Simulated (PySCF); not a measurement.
Relativistic effects on the NMR shieldings of 1-fluoro-3-iodobenzene (Fc1cccc(I)c1, C$_{6}$H$_{4}$FI)

Atoms are numbered as in `[F:1][c:2]1[cH:3][cH:4][cH:5][c:6]([I:7])[cH:8]1`. Hydrogens are named by the atom that carries them.

Method: GIAO shieldings at PBE0/pcSseg-1 (x2c-TZVPall-2c with s functions decontracted on I), gas phase, finite nuclei, structure from PBE0-D3(BJ)/def2-SVP; PySCF 2.14 with density-fitted X2C routines.

Isotropic shieldings, SFX2C-1e:
```
atoms  σ (ppm)
   I7     3287
   F1    283.6
   C2     14.0
   C3     64.5
   C4     48.3
   C5     46.5
   C6     44.8
   C8     54.6
H(C3)    24.20
H(C4)    23.92
H(C5)    23.82
H(C8)    23.82
```

Problem. Give the shieldings of the two-component calculation and the changes.

Solution. 
```json
{"atoms": "I7", "place against the nearest atom past Zn": "itself", "spin change": "+1346", "σ, full (ppm)": "4633"}
{"atoms": "F1", "place against the nearest atom past Zn": "4 bonds away", "spin change": "+2.0", "σ, full (ppm)": "285.6"}
{"atoms": "C2", "place against the nearest atom past Zn": "3 bonds away", "spin change": "+1.2", "σ, full (ppm)": "15.2"}
{"atoms": "C3", "place against the nearest atom past Zn": "4 bonds away", "spin change": "+0.3", "σ, full (ppm)": "64.8"}
{"atoms": "C4", "place against the nearest atom past Zn": "3 bonds away", "spin change": "0.0", "σ, full (ppm)": "48.3"}
{"atoms": "C5", "place against the nearest atom past Zn": "2 bonds away", "spin change": "-1.3", "σ, full (ppm)": "45.1"}
{"atoms": "C6", "place against the nearest atom past Zn": "bonded", "spin change": "+41.5", "σ, full (ppm)": "86.3"}
{"atoms": "C8", "place against the nearest atom past Zn": "2 bonds away", "spin change": "-1.5", "σ, full (ppm)": "53.0"}
{"atoms": "H(C3)", "place against the nearest atom past Zn": "5 bonds away", "spin change": "-0.08", "σ, full (ppm)": "24.12"}
{"atoms": "H(C4)", "place against the nearest atom past Zn": "4 bonds away", "spin change": "+0.18", "σ, full (ppm)": "24.09"}
{"atoms": "H(C5)", "place against the nearest atom past Zn": "3 bonds away", "spin change": "-0.22", "σ, full (ppm)": "23.59"}
{"atoms": "H(C8)", "place against the nearest atom past Zn": "3 bonds away", "spin change": "-0.20", "σ, full (ppm)": "23.62"}
```

Spin change: spin–orbit X2C less spin-free X2C; at a heavy nucleus it also holds the spin-dependent field terms, which shield all compounds of the element alike (a few ppm at F already). Among H and C the largest spin change is at C6 (bonded): shielded by 41.5 ppm, so its chemical shift falls against a spin-free estimate.

Problem. How much does spin–orbit coupling lower the total energy, and what happens to the HOMO–LUMO gap?

Solution. With screened-nuclear spin–orbit coupling the energy falls by 33.3 eV, nearly all of it in the cores of the heavy atoms; the gap goes from 6.12 to 6.02 eV.

Timing: of two timed runs behind this (inputs of 12 atoms), the shorter took 82 s of wall time and the longer 4.6 min, on one thread of Arm Neoverse V1. The hosts were shared with other jobs.
